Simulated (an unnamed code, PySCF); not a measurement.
C6H6O, SMILES C#CC1=C(CO1)C. Atoms are numbered in the order given.

```xyz
13

C      2.8500    -0.3218    -0.2080
C      1.6681    -0.0394    -0.1131
C      0.2974     0.2691    -0.0043
C     -0.8932    -0.3894     0.0217
C     -1.3678    -1.7862    -0.0516
C     -1.5273     0.9703     0.1622
O     -0.1914     1.5699     0.1226
H      3.8927    -0.5674    -0.2916
H     -1.9293    -2.0793     0.8533
H     -2.0424    -1.9483    -0.9111
H     -0.5159    -2.4743    -0.1573
H     -2.0247     1.1989     1.1201
H     -2.1380     1.3323    -0.6824
```
Charge 0, spin multiplicity 1.

Coordinates come from a r2SCAN-D4/def2-SVP optimisation. The structure was generated by enumeration, and PubChem lists no compound with its InChIKey, so it may never have been made.

Two levels are set side by side: PBE-D3(BJ)/def2-SVP (unnamed code) and r2SCAN-D4/def2-SVP (unnamed code). Each level has its own optimised geometry; the coordinates shown are those of the second. Frequencies come from the Hessian of PySCF at each geometry. Differences are taken from unrounded values.

```tsv
quantity	r2SCAN-D4	PBE-D3(BJ)	PBE-D3(BJ) minus r2SCAN-D4
mean bond length (Å)	1.263	1.270	0.007
bond C1–C2 (Å)	1.219	1.227	0.008
bond C2–C3 (Å)	1.409	1.412	0.003
bond C3–C4 (Å)	1.361	1.369	0.008
bond C3–O7 (Å)	1.395	1.403	0.008
bond C4–C5 (Å)	1.477	1.480	0.003
bond C4–C6 (Å)	1.507	1.510	0.004
bond C6–O7 (Å)	1.465	1.471	0.006
bond C1–H8 (Å)	1.074	1.081	0.007
bond C5–H9 (Å)	1.105	1.112	0.008
bond C5–H10 (Å)	1.105	1.112	0.008
bond C5–H11 (Å)	1.100	1.108	0.007
bond C6–H12 (Å)	1.103	1.111	0.008
bond C6–H13 (Å)	1.103	1.111	0.008
highest harmonic wavenumber (cm⁻¹)	3476	3406	-69
mean harmonic wavenumber (cm⁻¹)	1321	1288	-33
zero-point energy (kcal/mol)	62.30	60.74	-1.55
```
